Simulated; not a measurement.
Results of a calculation; reference values are marked as such.
Species: Lr81+. Configuration: [Ar] 3d4. Level of theory: Dirac Kohn-Sham, relativistic LDA (MacDonald-Vosko exchange, VWN5 correlation), spin-unpolarised, spherical densities, finite nucleus; open shells fill j = l - 1/2 first; Fermi nuclear charge, rms radius 5.95 fm (estimated from 0.836 A^(1/3) + 0.57 fm) (a radial shooting solver on a logarithmic mesh with Libxc functionals).

Unscreened Slater integrals over Kohn-Sham orbitals (cm^-1). Large and small components are both included. Empty in this configuration: 3d5/2.

integral,value
"F0(3d3/2,3d3/2)",1813600
"F2(3d3/2,3d3/2)",924430
"F0(3d3/2,3p3/2)",1634200
"F2(3d3/2,3p3/2)",754170
"G1(3d3/2,3p3/2)",747110
"G3(3d3/2,3p3/2)",506690
"F0(3d3/2,3p1/2)",1782800
"G1(3d3/2,3p1/2)",989090
"F0(3d3/2,3s1/2)",1710100
"G2(3d3/2,3s1/2)",687370
"F0(3d3/2,3d5/2)",1770100
"F2(3d3/2,3d5/2)",908850
"G2(3d3/2,3d5/2)",871320
"G4(3d3/2,3d5/2)",563940
"F0(3p3/2,3p3/2)",1532400
"F2(3p3/2,3p3/2)",752220
"F0(3p3/2,3p1/2)",1643000
"G2(3p3/2,3p1/2)",721350
"F0(3p3/2,3s1/2)",1588200
"G1(3p3/2,3s1/2)",1003600
"F0(3p3/2,3d5/2)",1602900
"F2(3p3/2,3d5/2)",760160
"G1(3p3/2,3d5/2)",778950
"G3(3p3/2,3d5/2)",528920
"F0(3p1/2,3p1/2)",1796500
"F0(3p1/2,3s1/2)",1717900
"G1(3p1/2,3s1/2)",1027200
"F0(3p1/2,3d5/2)",1741100
"G3(3p1/2,3d5/2)",627280
"F0(3s1/2,3s1/2)",1657100
"F0(3s1/2,3d5/2)",1674800
"G2(3s1/2,3d5/2)",702170
"F0(3d5/2,3d5/2)",1730800
"F2(3d5/2,3d5/2)",898210
"F4(3d5/2,3d5/2)",581940

Cost: the run behind this needed 0.05 s of wall time on one thread (processor not recorded).
